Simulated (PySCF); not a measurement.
**Rn⁷⁷⁺: ionisation energy**

Rn⁷⁷⁺ [He] 2s2 2p5 (2P) → Rn⁷⁸⁺ [He] 2s2 2p4 (3P), as a difference of total energies. Computed with PySCF 2.14 in an uncontracted even-tempered set (17 s from 60 bohr⁻², ratio 2.2; 10 p from 78 bohr⁻², ratio 2.2; 5 d from 300 bohr⁻², ratio 2.4; 5 f from 450 bohr⁻², ratio 2.4; 4 g from 680 bohr⁻², ratio 2.4), with the non-relativistic Hamiltonian (point nucleus). Correlated levels: nothing frozen; virtual orbitals above 40 to 60 times the deepest correlated orbital energy dropped. The calculations carry no spin-orbit coupling.

| method | ionisation energy (eV) |
| --- | --- |
| UHF | 21806.2 |
| LDA | 21798.2 |
| PBE | 21803.8 |
| PBE0 | 21804.9 |
| r2SCAN | 21810.1 |
| PBEsol | 21800.1 |
| PW91 | 21806.0 |
| MP2 (all electrons) | 21807.8 |
| SCS-MP2 (all electrons) | 21807.8 |

Spin-orbit coupling is strong in these open shells (close to jj coupling). The scalar numbers leave it out and a first-order estimate fails, so it can dominate the gap to the real levels.

All relativistic terms are absent from these numbers, so their closeness to the reference says little about the methods.

For comparison: 22160 ± 120 eV (theoretical estimate listed by NIST; NIST Atomic Spectra Database, ionization energies).
